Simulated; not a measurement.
Saddle point of CH4BCl2N, closed shell (CH₄BCl₂N ([CH3][NH][B]([Cl])[Cl]) → CH₃BClN ([CH3][N][B][Cl]) + HCl; bonds formed: Cl2–H5; bonds broken: B1–Cl2, N3–H5), PBE0-D4/def2-TZVP structure:

```
9
angstrom
B -0.7632 -0.6399 0.9032
Cl -0.9612 -2.4139 -1.0287
N -0.0359 -0.0436 0.0259
C 0.7609 1.1068 -0.2688
H -0.2813 -1.0663 -0.7844
Cl -1.6480 -1.1765 2.2239
H 0.7902 1.8007 0.5731
H 0.3554 1.6297 -1.1378
H 1.7830 0.8030 -0.5062
```

Energies are electronic, without zero-point energy. Barriers and step energies count from the start structure reached by relaxing down the imaginary mode; all methods use the PBE0-D4 structures, on which another method's saddle can fall below an end. Program: an electronic-structure code. Basis: def2-TZVPP, with def2-QZVPP for the basis limit. Cores are frozen in the correlated methods. B3LYP uses VWN-RPA correlation. Extrapolation: Hartree–Fock as exp(−7.88 √X), correlation as X^−2.97.

| method | barrier (eV) | step energy (eV) |
| --- | --- | --- |
| SPW92 | 2.810 | 2.474 |
| PBE-D4 | 2.784 | 2.271 |
| BLYP-D4 | ? | 2.076 |
| r2SCAN-D4 | 2.939 | 2.391 |
| B97M-V | 3.063 | 2.368 |
| PBE0-D4 | ? | 2.440 |
| B3LYP-D4 | 2.920 | 2.232 |
| r2SCAN0-D4 | 3.113 | 2.502 |
| BHLYP-D4 | ? | 2.423 |
| CAM-B3LYP-D4 | 3.060 | 2.325 |
| wB97X-V | 3.181 | 2.465 |
| wB97M-V | 3.103 | 2.400 |
| B2PLYP | 3.003 | 2.240 |
| PBE-QIDH | 3.191 | 2.495 |
| RPA on PBE | 3.112 | 2.272 |
| HF | 3.462 | 2.443 |
| MP2 | 3.101 | 2.311 |
| CCSD | 3.236 | 2.348 |
| CCSD(T) | 3.145 | 2.316 |

Problem. Fill in the withheld barriers. (An estimate is asked for; the value comes from the calculation.)

Solution. By the calculation: BLYP-D4 2.702; PBE0-D4 3.037; BHLYP-D4 3.200 eV. Each is the energy of the saddle less that of the start structure, by the same method.

For comparison, the barrier by CCSD(T) at an estimated basis limit (MP2 extrapolated from triple and quadruple zeta, plus CCSD(T) − MP2 in triple zeta) is 3.124 eV.

No T1 diagnostic of these runs exceeds 0.014.

Labels in which every atom is bracketed show which atoms are joined, not bond orders.

For scale, one of the runs: CCSD(T)/def2-TZVPP, 233 basis functions, launched by `dft run in.yaml --threads 4 --pin off --events-out ev --progress --plain --max-ram 9574MiB`. Hardware: 4 CPU threads of an Intel Xeon, shared host. Wall time 3 min; peak host memory 4.1 GiB.
